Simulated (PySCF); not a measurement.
C4H7BO2, SMILES C=C=COB(C)O.

The structure is a stationary point at B3LYP-D3(BJ)/def2-SVP. The structure was generated by enumeration, and PubChem lists no compound with its InChIKey, so it may never have been made. One conformer was computed; it need not be the lowest.

Two levels are set side by side: TDA-PBE/def2-SVPD (PySCF) and TDA-CAM-B3LYP/def2-SVPD (PySCF). Vertical, same geometry. The lowest singlet is HOMO→LUMO 99 % with PBE and HOMO→LUMO+1 77 %, HOMO→LUMO 20 % with the other functional; states are paired by order. Differences are taken from unrounded values.

```
quantity                               TDA-CAM-B3LYP  TDA-PBE  TDA-PBE minus TDA-CAM-B3LYP
-------------------------------------  -------------  -------  ---------------------------
lowest singlet excitation (eV)                  5.04     4.63                        -0.41
lowest triplet excitation (TDA) (eV)            4.31     4.26                        -0.04
first bright state (f over 0.05) (eV)           7.15     5.95                        -1.20
its oscillator strength                         0.64     0.20                        -0.44
```

A lower first singlet is the usual sign of a functional without exact exchange. Differences between two approximate levels are no errors against the true value.

Rough cost on one machine, each run with all the roots and properties that it gave: TDA-CAM-B3LYP against TDA-PBE about 3 times.
